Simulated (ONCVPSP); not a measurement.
## Scattering properties, ONCV potential for protactinium (Pa)

protactinium (Pa), optimised norm-conserving Vanderbilt (ONCV), made with ONCVPSP 4.0.1 (LDA (Perdew-Zunger), scalar-relativistic). Core [Xe] 4f14 5d10, reference 5f2 6s2 6p6 6d1 7s1.75 7p0.25. Waves: 6s+7s: rc 2.50 bohr, ncon 4, nbas 9, qcut 6.3 1/bohr, 2 projectors; 6p+7p: rc 3.40 bohr, ncon 4, nbas 8, qcut 4.8 1/bohr, 2 projectors; 6d: rc 4.00 bohr, ncon 3, nbas 8, qcut 4.7 1/bohr, 2 projectors, debl 1.7 Ha; 5f: rc 1.75 bohr, ncon 4, nbas 9, qcut 10.3 1/bohr, 1 projector. Local part: polynomial inside 1.30 bohr (lpopt 5, dvloc0 3 Ha). Core correction: Teter function, fcfact 6, rcfact 1.65.

The phase is arctan(r·R′/R) of the radial function R(r), unwrapped; energies in Ha, scanned from -3 to 5 Ha. A pole is an energy at which the radial function vanishes at the test radius. The pseudo phase is shifted by a multiple of π to meet the all-electron one at the reference energy, and phase errors are pseudo minus all-electron; the curves can meet again beyond the range given. Levels narrower than the energy grid can be missing from the lists of poles.

Q: For each channel, where are the poles, and over which energies does the pseudopotential scatter like the atom?

A:

```json
{"channel": "s", "radius (bohr)": "2.53", "reference energy (Ha)": "-0.17", "poles, all-electron": "-1.54, 2.76", "poles, pseudo": "-1.54, 2.73", "unbroken range about the reference energy with phases within 0.05 rad": "below 4.4", "phase error 1 Ha above the reference energy (rad)": "-0.001"}
{"channel": "p", "radius (bohr)": "3.46", "reference energy (Ha)": "-0.05", "poles, all-electron": "-0.79, 1.32, 4.48", "poles, pseudo": "-0.79, 0.75, 1.37, 4.44", "unbroken range about the reference energy with phases within 0.05 rad": "below 0.7", "phase error 1 Ha above the reference energy (rad)": "-3.125"}
{"channel": "d", "radius (bohr)": "4.06", "reference energy (Ha)": "-0.10", "poles, all-electron": "0.05, 1.49, 3.79", "poles, pseudo": "0.05, 1.49, 3.41, 4.30", "unbroken range about the reference energy with phases within 0.05 rad": "below 2.4", "phase error 1 Ha above the reference energy (rad)": "-0.001"}
{"channel": "f", "radius (bohr)": "1.78", "reference energy (Ha)": "-0.10", "poles, all-electron": "0.71", "poles, pseudo": "0.73", "unbroken range about the reference energy with phases within 0.05 rad": "below 2.2", "phase error 1 Ha above the reference energy (rad)": "+0.005"}
```

Note: ghosts flagged at negative energy: s at -91.9 eV; GHOST(+) flagged for p at 20.8 eV, d at 97.4 eV. A true bound ghost makes a file unfit for plane-wave use.

Phases in the f channel:

```tsv
E (Ha)	all-electron	pseudo
-2.98	1.260	1.261
-2.54	1.220	1.221
-2.10	1.161	1.162
-1.66	1.062	1.065
-1.22	0.865	0.869
-0.78	0.329	0.335
-0.34	-0.759	-0.758
0.10	-1.303	-1.303
0.54	-1.516	-1.514
0.98	-1.640	-1.634
1.42	-1.742	-1.730
1.86	-1.855	-1.830
2.30	-2.019	-1.961
2.74	-2.333	-2.181
3.18	-3.026	-2.629
3.62	-3.826	-3.405
4.06	-4.209	-3.984
4.50	-4.386	-4.255
4.94	-4.484	-4.396
```

Cost: the ONCVPSP run behind this needed 10 s of wall time on one thread (processor not recorded).
